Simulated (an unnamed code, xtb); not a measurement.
**Two isomers of C4H9AlN2**

We compare a, `C=[CH][Al]1[NH]CC[NH]1`, a singlet, with b, `C=C[C@@H]1C[NH][AlH][NH]1`, a singlet. Both are isolated molecules in the gas phase, relaxed with PBE0-D3(BJ)/def2-SVP; the shapes shown needn't be the lowest conformers.

a (Å):

```json
{"atom": "C", "x (Å)": "0.4257", "y (Å)": "-1.2447", "z (Å)": "3.4489"}
{"atom": "C", "x (Å)": "0.1792", "y (Å)": "-0.0515", "z (Å)": "2.8858"}
{"atom": "C", "x (Å)": "1.2311", "y (Å)": "1.5982", "z (Å)": "-1.1968"}
{"atom": "C", "x (Å)": "1.2829", "y (Å)": "0.0890", "z (Å)": "-1.4936"}
{"atom": "Al", "x (Å)": "0.6427", "y (Å)": "0.3510", "z (Å)": "1.0463"}
{"atom": "N", "x (Å)": "0.4849", "y (Å)": "1.8134", "z (Å)": "0.0352"}
{"atom": "N", "x (Å)": "1.3942", "y (Å)": "-0.6382", "z (Å)": "-0.2366"}
{"atom": "H", "x (Å)": "0.1689", "y (Å)": "-1.4715", "z (Å)": "4.4918"}
{"atom": "H", "x (Å)": "0.9010", "y (Å)": "-2.0663", "z (Å)": "2.8980"}
{"atom": "H", "x (Å)": "-0.2997", "y (Å)": "0.7006", "z (Å)": "3.5293"}
{"atom": "H", "x (Å)": "0.2760", "y (Å)": "2.7816", "z (Å)": "0.2345"}
{"atom": "H", "x (Å)": "2.2716", "y (Å)": "1.9814", "z (Å)": "-1.1209"}
{"atom": "H", "x (Å)": "0.7708", "y (Å)": "2.1133", "z (Å)": "-2.0597"}
{"atom": "H", "x (Å)": "2.1357", "y (Å)": "-0.1099", "z (Å)": "-2.1681"}
{"atom": "H", "x (Å)": "0.3661", "y (Å)": "-0.1939", "z (Å)": "-2.0548"}
{"atom": "H", "x (Å)": "1.5744", "y (Å)": "-1.6268", "z (Å)": "-0.3411"}
```

b (Å):

```yaml
atoms:
  - { symbol: C, position_ang: [-1.1699, 3.0205, 0.2650] }
  - { symbol: C, position_ang: [-0.4463, 2.1414, 0.9587] }
  - { symbol: C, position_ang: [-0.5205, 0.6522, 0.8032] }
  - { symbol: C, position_ang: [-1.0758, -0.0033, 2.0924] }
  - { symbol: Al, position_ang: [0.8760, -1.5608, 1.2486] }
  - { symbol: N, position_ang: [-0.6444, -1.3908, 2.1614] }
  - { symbol: N, position_ang: [0.7909, 0.0695, 0.5266] }
  - { symbol: H, position_ang: [-1.0759, 4.0977, 0.4259] }
  - { symbol: H, position_ang: [-1.8891, 2.6904, -0.4924] }
  - { symbol: H, position_ang: [0.2770, 2.4907, 1.7072] }
  - { symbol: H, position_ang: [-1.2346, 0.4313, -0.0193] }
  - { symbol: H, position_ang: [-2.1753, 0.0973, 2.0809] }
  - { symbol: H, position_ang: [-0.7169, 0.5859, 2.9639] }
  - { symbol: H, position_ang: [-1.0913, -1.9335, 2.8871] }
  - { symbol: H, position_ang: [1.9229, -2.7331, 1.1188] }
  - { symbol: H, position_ang: [1.2860, 0.5270, -0.2272] }
```

Estimate which is lower in electronic energy at CCSD(T)/def2-SVP + ΔMP2/def2-TZVPP, and by roughly how much.

The CCSD(T)/def2-SVP + ΔMP2/def2-TZVPP calculation puts structure a lower, by 17.0 kJ/mol.

The same difference at several levels:

```json
{"level": "GFN2-xTB", "geometry": "GFN2-xTB", "E(b) − E(a) (kJ/mol)": "−70.6", "departure from the last row (kJ/mol)": "−87.6", "job, with rough time for the two": "optimisation"}
{"level": "HF/STO-3G", "geometry": "GFN2-xTB", "E(b) − E(a) (kJ/mol)": "+42.5", "departure from the last row (kJ/mol)": "+25.5", "job, with rough time for the two": "single point, 0.38 s"}
{"level": "r2SCAN-D4/def2-SVP", "geometry": "GFN2-xTB", "E(b) − E(a) (kJ/mol)": "+18.2", "departure from the last row (kJ/mol)": "+1.2", "job, with rough time for the two": "single point, 4.1 s"}
{"level": "PBE0-D3(BJ)/def2-SVP", "geometry": "PBE0-D3(BJ)/def2-SVP", "E(b) − E(a) (kJ/mol)": "+12.6", "departure from the last row (kJ/mol)": "−4.4", "job, with rough time for the two": "optimisation, 63 s"}
{"level": "HF/def2-SVP", "geometry": "PBE0-D3(BJ)/def2-SVP", "E(b) − E(a) (kJ/mol)": "+20.3", "departure from the last row (kJ/mol)": "+3.3", "job, with rough time for the two": "part of the CCSD(T) run"}
{"level": "MP2/def2-SVP", "geometry": "PBE0-D3(BJ)/def2-SVP", "E(b) − E(a) (kJ/mol)": "+6.6", "departure from the last row (kJ/mol)": "−10.4", "job, with rough time for the two": "part of the CCSD(T) run"}
{"level": "CCSD(T)/def2-SVP", "geometry": "PBE0-D3(BJ)/def2-SVP", "E(b) − E(a) (kJ/mol)": "+8.8", "departure from the last row (kJ/mol)": "−8.2", "job, with rough time for the two": "single point"}
{"level": "CCSD(T)/def2-SVP + ΔMP2/def2-TZVPP", "geometry": "PBE0-D3(BJ)/def2-SVP", "E(b) − E(a) (kJ/mol)": "+17.0", "departure from the last row (kJ/mol)": "", "job, with rough time for the two": "single point, 73 s"}
```

As drawn, b has 1 C–C, 1 Al–H in place of 1 C–Al, 1 C–H.

GFN2-xTB puts the two in the other order. The largest departure from CCSD(T)/def2-SVP + ΔMP2/def2-TZVPP is that of GFN2-xTB, 87.6 kJ/mol. The last row adds to CCSD(T) the change of the MP2 difference between the two basis sets, here +8.2 kJ/mol.

With thermal terms from frequencies at re-optimised GFN2-xTB minima (ideal gas, soft modes damped towards free rotors, one conformer each, 298.15 K, 1 atm): on the last row, ΔE + ΔZPE = +11.9, ΔH = +10.7, ΔG = +14.1 kJ/mol.

The correlated steps freeze 11 core orbitals. Mirror images aren't counted in ΔG. Programs: unnamed code, xtb 6.7.1; the last row on 4 threads of Arm Neoverse V1 on a shared host.

Wall-clock times with 16 atoms in the input: unnamed code (10 runs), 0.18 to 41 s each. They ran on 4 threads of Arm Neoverse V1. Each time covers all that its run computed. The machines were shared, so the times are rough. The unnamed code was a development build.
